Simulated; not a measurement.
H6Si3, SMILES `[SiH3][Si][SiH3]` (lower singlet) (charge 0, multiplicity 1). This singlet lies 0.38 eV below the relaxed triplet at the level frozen-core CCSD(T)/cc-pVTZ.

Z-matrix (Å, degrees):
```
Si
H 1 1.4888
H 1 1.4907 2 108.48
H 1 1.4994 2 107.72 3 -116.46
Si 1 2.3640 2 115.14 4 -109.47
Si 5 2.3644 1 88.25 2 -157.68
H 6 1.4889 5 115.13 1 -157.65
H 6 1.4907 7 108.46 5 -133.96
H 6 1.4993 7 107.74 8 -116.47
```
Charge 0, multiplicity 1.

The restricted HF start is unstable towards unrestricted orbitals.

Q: Give the natural occupations of the active orbitals, the CASSCF energy and the corrected energy for frozen-core SC-NEVPT2@CASSCF(2e,2o)/cc-pVTZ // PBE0-D3(BJ)/def2-TZVP.

A: 
```json
{
 "natural_occupations": "1.91, 0.09",
 "CASSCF energy": "-870.2721 Ha",
 "corrected_energy": "-870.6106 Ha"
}
```
